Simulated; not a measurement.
Question: Valence configurations of the uranium ion U2+ (all share [Rn]). Method: Dirac Kohn-Sham, PBEsol, spin-unpolarised, spherical densities, finite nucleus; open shells fill j = l - 1/2 first; Fermi nuclear charge, rms radius 5.8571 fm; computed with a radial shooting solver on a logarithmic mesh with Libxc functionals. Order these by energy: 5f2 6d1 7s1; 5f3.5 7s0.5; 5f3.5 6d0.5; 5f2 6d1 7p1; 5f2 7p2; 5f2 7s1 7p1; 5f3 6d1; 5f3 7s1; 5f4; 5f2 6d2.

Answer: From the lowest, in eV above it: 5f4 0.000; 5f3.5 7s0.5 0.087; 5f3.5 6d0.5 0.307; 5f3 7s1 0.903; 5f3 6d1 1.050; 5f2 6d2 4.003; 5f2 6d1 7s1 4.376; 5f2 6d1 7p1 8.540; 5f2 7s1 7p1 9.362; 5f2 7p2 13.690. NIST lists [Rn] 5f4 as the ground configuration; this level of theory agrees among the configurations tried. The energies are those of spherical spin-averaged densities, not of single terms.

Timing: 10 timed runs behind this needed 0.15 to 0.17 s of wall time each (median 0.16 s), on one thread (processor not recorded).
